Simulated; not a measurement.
Ni(CO)4 (NiC₄O₄). Charge 0, multiplicity 3. Geometry PBE-D4/def2-SVP, that of the neutral singlet; atoms count from 1.

```xyz
9

Ni   -0.002   -0.001    0.001
C    -1.635   -0.763   -0.225
O    -2.674   -1.242   -0.374
C     0.431    0.000    1.764
O     0.710    0.000    2.884
C    -0.042    1.706   -0.612
O    -0.063    2.793   -1.001
C     1.241   -0.947   -0.924
O     2.033   -1.545   -1.512
```

At PBE0-D4/def2-TZVP a singlet of charge 0 lies 3.61 eV below the triplet at the same geometry.

(1) Estimate the Mulliken populations from the PBE0/def2-TZVP orbitals of the program.

(2) Where does the spin sit?

(3) And the Mayer bond orders between heavy atoms (over 0.3)?

Answers

(1) 
```
atom  charge (e)  spin (α − β)  d electrons
 Ni1        0.49          1.06         8.48
  C2       -0.10          0.19            –
  O3       -0.05          0.09            –
  C4       -0.11          0.20            –
  O5       -0.05          0.09            –
  C6       -0.11          0.20            –
  O7       -0.05          0.09            –
  C8        0.02          0.12            –
  O9       -0.03         -0.03            –
```
Mulliken values depend strongly on the basis.

(2) Summed by element: Ni 1.06, C 0.70, O 0.23, of 2 unpaired in all. Largest on single atoms: Ni1 1.06, C6 0.20, C4 0.20.

(3) Ni1–C2 0.74 (1.82 Å); Ni1–C4 0.74 (1.82 Å); Ni1–C6 0.74 (1.81 Å); Ni1–C8 0.77 (1.82 Å); C2–O3 2.25 (1.15 Å); C4–O5 2.25 (1.15 Å); C6–O7 2.25 (1.15 Å); C8–O9 2.36 (1.15 Å).
